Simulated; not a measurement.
A set of 12 reactions (group exchange), with CCSD(T)/CBS values in kJ/mol:

```tsv
reaction	ΔE
`O[Si](O)(O)[SeH]` + `BF` → `FB[SeH]` + `O[SiH](O)O`	-9.7
`CBOCC` + `[SiH3][AlH][Cl]` → `C[CH2][Al]([SiH3])[Cl]` + `CBO`	-70.8
`B[SiH2]Br` + `C=C=NC` → `BN=C=C` + `C[SiH2]Br`	-216.7
`C[O][Zr]([F])([F])[Br]` + `F[CH]1[NH][AlH]1` → `C[C]1(F)[NH][AlH]1` + `[OH][Zr]([F])([F])[Br]`	-63.0
`N[SiH](F)CF` + `N[SiH](Cl)CCl` → `N[Si@H](Cl)[Si@@H](N)F` + `FCCCl`	20.0
`OCBBCl` + `B[SeH]` → `ClBB[SeH]` + `BCO`	-2.5
`O[SiH2][SiH2][SeH]` + `C=[N][AlH2]` → `[AlH2]/[N]=C\[SeH]` + `O[SiH2][SiH3]`	76.5
`CCC(C)(C)CC` + `C1CCCCC1` → `CCC1CCCCC1` + `CCC(C)C`	-27.5
`CB(N)F` + CH₄ → `CB(C)N` + H–F	139.4
`CCOC=O` + `COC` → `COCCOC=O` + CH₄	-14.0
`C[SiH2]B(F)Cl` + `NO` → `NB(F)Cl` + `C[SiH2]O`	-465.9
`COB(C)N` + `CNCNC` → `CNB(C)N` + `CNCOC`	21.6
```

Calculated with an electronic-structure code (gas phase, PBE0-D4/def2-TZVP geometries, no zero-point term in ΔE). CCSD(T)/CBS is the MP2 limit (def2-TZVPP, def2-QZVPP) plus CCSD(T) − MP2 in def2-TZVPP, frozen cores. This one scheme is used for every species. DFT in def2-TZVPP. B3LYP here is the variant with VWN-RPA as its local correlation; programs differ in this. def2 core potentials past Kr. For Br, Se, Zr outer-core shells are correlated without core-valence functions, which leaves a few kJ/mol of doubt a bond. Scalar relativity is left out up to krypton. One conformer a species, not always the lowest. Close contacts that the SMILES don't draw, and that count in the energies: B···O 1.69 Å in `OCBBCl`; O···B 1.68 Å in `BCO`.

Problem. Give the mean, mean absolute and largest difference (level minus CCSD(T)/CBS, kJ/mol) for: r2SCAN-D4, B3LYP-D4, ωB97X-V, ωB97M-V, B2PLYP, r2SCAN, SCS-MP2/def2-TZVPP, CCSD/def2-TZVPP, CCSD(T)/def2-TZVPP, HF/def2-QZVPP, SCS-MP2/def2-QZVPP, HF/CBS(def2), MP2/CBS(def2), CCSD/CBS(def2). (An estimate is asked.)

Solution. Computed: 
```tsv
level	mean	mean absolute	largest
r2SCAN-D4	-1.5	4.7	12.2
B3LYP-D4	0.6	5.4	11.4
ωB97X-V	2.9	4.4	14.5
ωB97M-V	1.2	2.6	8.6
B2PLYP	-0.3	5.1	13.4
r2SCAN	-1.4	4.9	13.4
SCS-MP2/def2-TZVPP	0.3	3.5	-10.0
CCSD/def2-TZVPP	1.2	2.8	6.7
CCSD(T)/def2-TZVPP	0.8	2.6	-6.5
HF/def2-QZVPP	3.7	11.6	29.4
SCS-MP2/def2-QZVPP	-0.2	3.1	-13.5
HF/CBS(def2)	3.7	11.6	29.3
MP2/CBS(def2)	-3.3	4.8	-22.8
CCSD/CBS(def2)	0.5	1.8	-5.6
```

The largest T1 diagnostic in the set is 0.017, for `BN=C=C` (customary mark 0.02).

CCSD(T)/CBS is a level of theory with its own doubt, and the functionals carry their triple-zeta basis error, so these figures describe this set and don't rank the functionals.

Wall-clock times of runs on species here (2 to 24 atoms): PBE0-D4/def2-TZVPP single point (47 runs), 0.15 to 21 s each on 2 to 5 threads, plus one NVIDIA H100 GPU for 6 of the runs; wB97X-V/def2-TZVPP single point (47 runs), 0.4 to 23 s each on 2 to 5 threads, plus one NVIDIA H100 GPU for 6 of the runs; MP2/def2-QZVPP single point (40 runs), 4.5 to 46 s each on 2 to 5 threads, plus one NVIDIA H100 GPU for 8 of the runs; PBE0-D4/def2-TZVP vibrational analysis (31 runs), 1.2 s to 5 min each on 2 to 4 threads, plus one NVIDIA H100 GPU for one of the runs. They ran on various AMD EPYC, Arm Neoverse and Intel Xeon processors (where recorded). Some hosts and some GPUs were shared with other jobs. The program was a development build.
